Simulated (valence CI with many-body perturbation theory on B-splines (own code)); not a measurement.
Results of a calculation; reference values are marked as such.
# Cu VIII: what the settings do

Method: configuration interaction combined with many-body perturbation theory (CI+MBPT): four valence electrons over a frozen Dirac-Fock core [Ar], radial functions for each j: 6 s, 6 p, 5 d, 5 f, 1 g, with the one-electron correlation potential Σ1 (screened to all orders), the two-electron term Σ2, the three-electron term Σ3, Breit, model QED; selected single and double excitations, second order for the rest, scaled by the run's own slope (own B-spline code, finite nucleus).

No measured levels were compared; by estimate terms of the open shell hold to 2 to 4 % of their energy, and close levels can change places; different configurations can be misplaced against each other by 1,000 to 8,000 cm⁻¹. Only levels of the ground parity were solved; by the run's estimate the other parity begins above the list, which can be wrong where configurations are misplaced.

The reference run has the lowest level 3d4 5D_0 and an ionisation energy of 166.196 eV. Its largest variational space holds 7790 state functions.

Changed runs:
A. size limit of the variational space 10000 → 1500; second order for the rest on → off
B. highest l with Σ1, explicit Σ2 and valence Breit (higher l get mean screening factors) 3 → 1
C. core polarisation of operators on → off
D. box radius (bohr) 13.131 → 2.84 (bad on purpose)

Excitation energies of the reference run in cm⁻¹, and shifts in cm⁻¹:

```tsv
Level	Reference	A	B	C	D
3d4 5D_1	374	+462	-35	0	-1.4
3d4 5D_2	1065	+1270	-86	0	-2.6
3d4 5D_3	1998	+1253	-130	0	-1.6
3d4 5D_4	3116	+1171	-154	0	+0.1
3d4 3P_0	33578	+29	+698	0	+45
3d4 3H_4	33846	+1531	-209	0	+45
3d4 3H_5	34656	+1035	-234	0	+46
3d4 3H_6	35417	+522	-183	0	+45
3d4 3P_1	35879	+1130	+442	0	+42
3d4 3F_3	37940	+2069	+3.5	0	+44
3d4 3F_2	37992	+2172	+8.8	0	+44
3d4 3F_4	38278	+1943	+22	0	+47
Ionisation energy (eV)	166.196	+0.009	-2.483	0	-0.020
```

No effect on these energies: C.

Timing: 5 timed runs behind this needed 28 to 57 s of wall time each (median 40 s), on one thread of Intel Xeon Platinum 8175M (Skylake/Cascade Lake). The hosts were shared with other jobs.
